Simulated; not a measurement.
The numbers below are computed, except where a source is named.
Problem. All-electron atom: Bk70+ in [Ar] 3d9. Code: a radial shooting solver on a logarithmic mesh with Libxc functionals. Model: scalar-relativistic Kohn-Sham, PBE, spin-polarised, spherical densities, finite nucleus; open shells are filled with parallel spins first (spin-orbit coupling, left out, can overturn this in heavy ions); Fermi nuclear charge, rms radius 5.82 fm (estimated from 0.836 A^(1/3) + 0.57 fm). Some entries of the table are withheld. Estimate them.

orbital  occ.  eigenvalue (eV)  r(max) (bohr)  <r> (bohr)
1s up       1        -136980.5       0.007360     0.01260
1s down     1        -136980.4       0.007360     0.01260
2s up       1        -30020.05        0.04438     0.05270
2s down     1        -30014.75        0.04437     0.05269
2p up       3        -25360.08            (1)     0.04980
2p down     3        -25355.40            (2)     0.04979
3s up       1        -10978.78         0.1246      0.1334
3s down     1        -10971.93         0.1246      0.1334
3p up       3        -9676.839         0.1279      0.1374
3p down     3        -9670.292         0.1280      0.1375
3d up       5              (3)         0.1041      0.1243
3d down     4              (4)         0.1041      0.1244

Solution. 
(1) 2p up r(max) (bohr): 0.03848
(2) 2p down r(max) (bohr): 0.03848
(3) 3d up eigenvalue (eV): -8705.830
(4) 3d down eigenvalue (eV): -8697.701

The calculation behind this took 0.14 s (wall time) on one thread (processor not recorded).
